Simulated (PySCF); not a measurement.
Species: Ga(THF)Et3, C10H23GaO.
Structure used (PBE0-D3(BJ)/def2-SVP), in Å, numbered top down from 1:
```xyz
35
C10H23GaO angstrom
Ga    -0.341   -0.181   -0.902
O     -0.412   -0.164    1.273
C     -0.113    1.029    2.001
C      1.115    0.708    2.868
C      1.415   -0.767    2.567
C      0.097   -1.271    2.008
H     -0.990    1.298    2.612
H      0.055    1.829    1.268
H      1.969    1.354    2.621
H      0.886    0.863    3.932
H      2.197   -0.854    1.799
H      1.742   -1.330    3.452
H      0.182   -2.121    1.318
H     -0.619   -1.534    2.808
C      1.649   -0.261   -1.113
C      2.088   -0.269   -2.577
H      2.033   -1.166   -0.609
H      2.110    0.598   -0.592
H      3.184   -0.322   -2.699
H      1.666   -1.128   -3.126
H      1.754    0.638   -3.109
C     -1.257    1.564   -1.243
C     -0.347    2.768   -1.468
H     -1.958    1.757   -0.411
H     -1.907    1.418   -2.125
H     -0.904    3.703   -1.647
H      0.318    2.957   -0.607
H      0.318    2.619   -2.334
C     -1.401   -1.850   -1.166
C     -2.808   -1.802   -0.577
H     -0.846   -2.723   -0.776
H     -1.457   -2.019   -2.257
H     -3.391   -2.719   -0.772
H     -2.786   -1.661    0.517
H     -3.387   -0.958   -0.985
```

NICS is the negative of the GIAO shielding at a point without a nucleus: at the ring centre (0) and 1 Å above and below it (1); zz is the component along the ring normal. Level: GIAO B3LYP/pcSseg-1 (pcSseg-2 on Ga) (PySCF, non-relativistic, gas phase) on the PBE0-D3(BJ)/def2-SVP geometry, one conformer. Spin–orbit coupling is left out although an atom past zinc is present.

Ring bond lengths (Å): O2–C3 1.429, C3–C4 1.537, C4–C5 1.535, C5–C6 1.518, C6–O2 1.423.

Question: Give the NICS values of each ring in ppm.

Answer: 
| ring | type | NICS(0) | NICS(1), two faces | NICS(1)zz, two faces | rms pucker (Å) | centre to ring atoms, mean (Å) |
| --- | --- | --- | --- | --- | --- | --- |
| O2–C3–C4–C5–C6 | 5-membered ring with O | -8.2 | -4.5 / -3.4 | -8.6 / -7.4 | 0.16 | 1.25 |

Question: What can be read from them?

Answer: 
- O2–C3–C4–C5–C6: mean NICS(1)zz -8.0 ppm, shielded. C3, C4, C5, C6 have four or more neighbours; no verdict on aromaticity is drawn. A hydrogen on C6, outside the ring, lies only 1.40 Å from a NICS(1) probe, which then mostly feels that atom.

Question: At the first NICS(1) probe listed for ring O2–C3–C4–C5–C6, 1 Å off the ring, how large is the induced field along the normal in 11.7 T applied along it?

Answer: NICSzz × B0 = -8.6 ppm × 11.7 T = -101 μT, against the applied field.

Question: How do the values depend on the level or the medium?

Answer: 
```json
{"level": "B3LYP/pcSseg-1 (pcSseg-2 on Ga), gas", "NICS(0), O2–C3–C4–C5–C6": "-8.2", "mean NICS(1)zz, O2–C3–C4–C5–C6": "-8.0"}
{"level": "PBE/pcSseg-1 (pcSseg-2 on Ga), gas", "NICS(0), O2–C3–C4–C5–C6": "-8.4", "mean NICS(1)zz, O2–C3–C4–C5–C6": "-8.3"}
{"level": "PBE0/pcSseg-1 (pcSseg-2 on Ga), gas", "NICS(0), O2–C3–C4–C5–C6": "-8.6", "mean NICS(1)zz, O2–C3–C4–C5–C6": "-8.3"}
```

The geometry is the same throughout.

Wall times with 35 atoms in the input: B3LYP/pcSseg-1 Ga:pcSseg-2 NMR shielding, 68 s; PBE0/pcSseg-1 Ga:pcSseg-2 NMR shielding, 83 s; PBE/pcSseg-1 Ga:pcSseg-2 NMR shielding, 86 s. They ran on 2 threads of AMD EPYC 9R45. Each time covers all that its run computed. The hosts were shared with other jobs.
